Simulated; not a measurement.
MoN(NMe2)3 (C6H18MoN4). The state is a triplet with charge 0. Geometry PBE-D4/def2-SVP, that of the neutral singlet.

```xyz
29

Mo   -0.377   -0.347   -0.488
N    -1.257   -1.155   -1.631
N     1.386    0.007   -1.325
C     2.437    0.707   -0.598
C     1.812   -0.360   -2.667
H     3.354    0.078   -0.495
H     2.111    0.983    0.427
H     2.738    1.650   -1.115
H     0.999   -0.891   -3.196
H     2.093    0.542   -3.263
H     2.709   -1.024   -2.639
N    -0.266   -1.572    1.069
C     0.441   -1.184    2.281
C    -0.832   -2.908    1.179
H    -0.235   -1.186    3.170
H     0.869   -0.162    2.196
H     1.286   -1.879    2.506
H    -1.364   -3.179    0.249
H    -0.037   -3.670    1.367
H    -1.552   -2.973    2.031
N    -1.397    1.310   -0.101
C    -2.656    1.728   -0.700
C    -0.916    2.280    0.874
H    -3.451    1.853    0.074
H    -2.999    0.980   -1.437
H    -2.549    2.712   -1.218
H     0.047    1.961    1.327
H    -0.747    3.281    0.410
H    -1.644    2.419    1.710
```

In the def2 sets Mo takes a core potential; there is no spin–orbit coupling. Single mean-field runs in def2-TZVP are fitted with def2-universal-jkfit. At PBE0-D4/def2-TZVP a singlet of charge 0 lies 3.18 eV below the triplet at the same geometry.

Problem. Estimate the α-spin orbital energies around the gap (eV) with PBE-D4/def2-TZVP, r2SCAN-D4/def2-TZVP, PBE0-D4/def2-TZVP.

Solution. 
| orbital | PBE-D4/def2-TZVP | r2SCAN-D4/def2-TZVP | PBE0-D4/def2-TZVP |
| --- | --- | --- | --- |
| HOMO−5 | -6.40 | -6.60 | -7.64 |
| HOMO−4 | -5.78 | -6.00 | -7.13 |
| HOMO−3 | -5.76 | -5.96 | -7.00 |
| HOMO−2 | -5.71 | -5.88 | -6.89 |
| HOMO−1 | -5.32 | -5.63 | -6.67 |
| HOMO | -1.36 | -1.52 | -2.58 |
| LUMO | -1.18 | -0.97 | -0.16 |
| LUMO+1 | -0.58 | -0.13 | 0.18 |
| LUMO+2 | 0.28 | 0.56 | 1.16 |
| LUMO+3 | 0.31 | 0.68 | 1.18 |
| LUMO+4 | 0.42 | 0.87 | 1.23 |
| LUMO+5 | 0.59 | 1.11 | 1.52 |
| β HOMO | -5.25 | -5.26 | -5.95 |
| β LUMO | -4.48 | -4.36 | -3.89 |

Wall-clock times with 29 atoms in the input: r2SCAN-D4/def2-TZVP single point, 12 s; PBE-D4/def2-TZVP single point, 14 s; PBE0-D4/def2-TZVP single point, 14 s. They ran on one NVIDIA H100 GPU, with 2 threads of AMD EPYC 7R13. Launch command: `dft run in.yaml --threads 2 --pin off --events-out ev --progress --plain --max-ram 32768MiB --backend cuda --devices 0, --max-vram 18GiB`. This isn't a like-for-like benchmark. The hosts and some GPUs were shared, so the times are rough. The program was a development build.
